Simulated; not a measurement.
`O[SiH2][SiH](O)[SiH3]` + `C[CH2][InH][OH]` → `[OH][InH][CH2][SiH3]` + `C[SiH](O)[SiH2]O`  (redistribution)

Computed with an electronic-structure code on PBE0-D4/def2-TZVP structures; ΔE is electronic, products minus reactants. CCSD(T)/CBS adds triple-zeta CCSD(T) − MP2 to the extrapolated MP2 energy (def2 sets, frozen cores). Functionals use def2-TZVPP. B3LYP here is the variant with VWN-RPA as its local correlation; programs differ in this. def2 core potentials past Kr. For In outer-core shells are correlated without core-valence functions, which leaves a few kJ/mol of doubt a bond. Each species was taken in one conformer, which may not be the lowest.

`O[SiH2][SiH](O)[SiH3]`:

Cartesian coordinates in Å:
```
O -0.060 -2.060 -1.645
Si 0.032 -1.692 -0.024
Si -0.709 0.540 -0.089
O -0.547 0.991 -1.676
Si 0.550 1.962 1.276
H 0.251 -2.918 -1.939
H -0.816 -2.610 0.790
H 1.432 -1.852 0.468
H -2.137 0.604 0.346
H -0.480 0.251 -2.287
H 0.107 3.378 1.162
H 1.994 1.880 0.928
H 0.381 1.527 2.691
```

`C[CH2][InH][OH]`:

Z-matrix (Å, degrees):
```
C
C 1 1.523
H 1 1.093 2 112.0
H 1 1.093 2 112.0 3 120.1
H 1 1.095 2 111.5 3 -120.0
In 2 2.159 1 115.7 3 -60.0
H 2 1.094 1 111.0 3 178.7
H 2 1.094 1 111.0 3 61.2
O 6 2.001 2 114.8 1 -179.8
H 6 1.713 2 134.8 1 0.2
H 9 0.959 6 113.6 2 0.0
```

`[OH][InH][CH2][SiH3]`:

Z-matrix (Å, degrees):
```
C
In 1 2.154
Si 1 1.861 2 112.6
H 1 1.095 2 106.6 3 -120.1
H 1 1.092 2 108.9 3 123.9
O 2 1.994 1 113.4 3 47.2
H 2 1.706 1 133.8 3 -133.0
H 3 1.490 1 109.9 2 -59.7
H 3 1.489 1 112.9 2 179.8
H 3 1.490 1 110.4 2 58.9
H 6 0.960 2 113.3 1 -2.4
```

`C[SiH](O)[SiH2]O`:

Cartesian coordinates in Å:
```
C -1.583 -0.924 -1.118
Si 0.131 -0.756 -0.413
O 1.129 -0.131 -1.577
Si 0.308 0.761 1.379
O 1.761 1.490 1.009
H -1.565 -1.562 -2.006
H -1.991 0.049 -1.403
H -2.257 -1.381 -0.388
H 0.606 -2.104 0.018
H 1.814 0.454 -1.243
H -0.787 1.777 1.422
H 0.355 0.141 2.736
H 2.079 2.186 1.585
```

CCSD(T)/CBS gives -73.0 kJ/mol.

Another level gave -55.5 kJ/mol. Which?
A. ωB97M-V/def2-TZVPP
B. CCSD/def2-TZVPP
C. PBE/def2-TZVPP
D. B3LYP/def2-TZVPP

C. PBE -55.5, B3LYP -64.1, CCSD/def2-TZVPP -71.9, ωB97M-V -77.3 kJ/mol.

Largest T1 diagnostic among the species: 0.015.

From PBE to PBE0 (25 % exact exchange), in def2-TZVPP and without D4, ΔE moves by −5.9 kJ/mol.

CCSD(T)/CBS has its own doubt, a few kJ/mol and more with outer-core shells, so smaller differences from it don't rank the levels.

Wall times of runs on species here (11 to 13 atoms): PBE0-D4/def2-TZVPP single point (4 runs), 2.8 to 5.5 s each; B97M-V/def2-TZVPP single point (2 runs), 4.5 to 11 s each; wB97M-V/def2-TZVPP single point (4 runs), 6 to 19 s each; PBE0-D4/def2-TZVP relaxation (4 runs), 66 s to 2.3 min each; PBE0-D4/def2-TZVP vibrational analysis (2 runs), 89 s to 2.7 min each; CCSD(T)/def2-TZVPP single point (4 runs), 81 s to 5.7 min each. They ran on 4 threads of various Arm Neoverse and Intel Xeon processors. The hosts were shared, and the program was a development build.
